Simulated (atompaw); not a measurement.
# Logarithmic derivatives: H, PAW (atompaw)

atompaw 4.2.0.5 input, output lines left out:

```
H 1
GGA-PBE scalarrelativistic loggrid 1500 logderivrange -2 5 176
1 0 0 0 0 0
1 0 1
0 0 0
v
1
1.45 1.05 1.25 1.00
y
5.9
n
y
0.1
n
custom polynom vanderbiltortho besselshape
2 1 ultrasoft
1.45
1.45
1.40
```

The phase is arctan(r·u′/u) with u = r·R(r), unwrapped; energies in Ry, scanned from -2 to 5 Ry. A pole is an energy at which the radial function vanishes at the test radius. The pseudo phase is shifted by a multiple of π to meet the all-electron one at the reference energy, and phase errors are pseudo minus all-electron; the curves can meet again beyond the range given. Levels narrower than the energy grid can be missing from the lists of poles.

Question: For each channel, where are the poles, and over which energies does the pseudopotential scatter like the atom?

Answer:

| channel | radius (bohr) | reference energy (Ry) | poles, all-electron | poles, pseudo | unbroken range about the reference energy with phases within 0.05 rad | phase error 1 Ry above the reference energy (rad) |
| --- | --- | --- | --- | --- | --- | --- |
| s | 1.45 | -0.48 | 1.64 | 1.64 | the whole range | +0.000 |
| p | 1.45 | 0.10 | none | none | the whole range | +0.000 |

Phases in the s channel:

```tsv
E (Ry)	all-electron	pseudo
-2.00	0.909	0.909
-1.76	0.832	0.832
-1.52	0.728	0.728
-1.28	0.585	0.585
-1.04	0.384	0.384
-0.80	0.107	0.107
-0.56	-0.234	-0.234
-0.32	-0.578	-0.578
-0.08	-0.859	-0.859
0.16	-1.066	-1.066
0.40	-1.214	-1.214
0.64	-1.322	-1.322
0.88	-1.403	-1.403
1.12	-1.468	-1.468
1.36	-1.520	-1.520
1.60	-1.564	-1.564
1.84	-1.602	-1.602
2.08	-1.635	-1.635
2.32	-1.666	-1.666
2.56	-1.695	-1.695
2.80	-1.723	-1.723
3.04	-1.750	-1.750
3.28	-1.776	-1.776
3.52	-1.804	-1.804
3.76	-1.832	-1.832
4.00	-1.862	-1.862
4.24	-1.895	-1.895
4.48	-1.930	-1.930
4.72	-1.970	-1.970
4.96	-2.015	-2.015
```

Time and hardware: the atompaw run behind this took 0.36 s of wall time on one thread (processor not recorded).
